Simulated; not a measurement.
The sulfur ion S2+, 14 electrons, occupied as [Ne] 3s2 3p2 (the NIST ground configuration).

Method: scalar-relativistic Kohn-Sham, exchange-only r2SCAN, spin-polarised, spherical densities, finite nucleus; open shells are filled with parallel spins first; meta-GGA in the generalised Kohn-Sham scheme; Fermi nuclear charge, rms radius 3.2611 fm; computed with a radial shooting solver on a logarithmic mesh with Libxc functionals.

Energy parts (eV):
| part | energy |
|---|---|
| total | -10815.321 |
| kinetic | 10870.922 |
| electron-nucleus | -25473.154 |
| Hartree | 4451.843 |
| exchange | -664.933 |

Orbitals (lengths in bohr, moments of r in powers of bohr; <r^-3> diverges for s and p1/2; r(max) is where P^2 peaks; r(90%) holds 90 % of the orbital's charge):
\begin{tabular}{lrrrrrr}
orbital & occ. & eigenvalue (eV) & r(max) & <r^-3> & r(90%) & <r^4> \\ \hline
1s up & 1 & -2445.635 & 0.06331 & - & 0.173 & 0.0004140 \\
1s down & 1 & -2445.142 & 0.06331 & - & 0.173 & 0.0004137 \\
2s up & 1 & -241.7500 & 0.3872 & - & 0.746 & 0.1328 \\
2s down & 1 & -241.4018 & 0.3875 & - & 0.745 & 0.1315 \\
2p up & 3 & -184.2842 & 0.3259 & 81.74 & 0.734 & 0.1282 \\
2p down & 3 & -183.6519 & 0.3264 & 81.58 & 0.733 & 0.1262 \\
3s up & 1 & -40.9780 & 1.375 & - & 2.36 & 13.12 \\
3s down & 1 & -36.5931 & 1.371 & - & 2.39 & 13.89 \\
3p up & 2 & -28.7004 & 1.501 & 7.326 & 2.67 & 21.25 \\
3p down & 0 & -24.5615 & 1.504 & 7.175 & 2.72 & 23.07 \\
\end{tabular}

The highest occupied level is 3p up at -28.700 eV. The spin density at the nucleus is -0.0393 e/bohr^3 (1s -0.3595, 2s 0.2762, 3s 0.0440). Summed over all electrons, <r^2> = 15.03 bohr^2, which gives a Langevin (diamagnetic) susceptibility term of -11.9 x 10^-6 cm^3/mol. The density falls to 0.001 e/bohr^3 at r = 3.38 bohr. Spin moment in Bohr magnetons: 2. The electron density at the nucleus is 2955 e/bohr^3 (large components only). For comparison, the ionisation energy in NIST's Atomic Spectra Database is 34.86 eV (semi-empirical). In exact Kohn-Sham theory the highest level is minus the ionisation energy, but local and semilocal functionals leave it too shallow, through self-interaction and a potential that decays too fast; potentials with the right tail come closer.

Timing: the calculation behind this needed 0.08 s on one thread (processor not recorded).
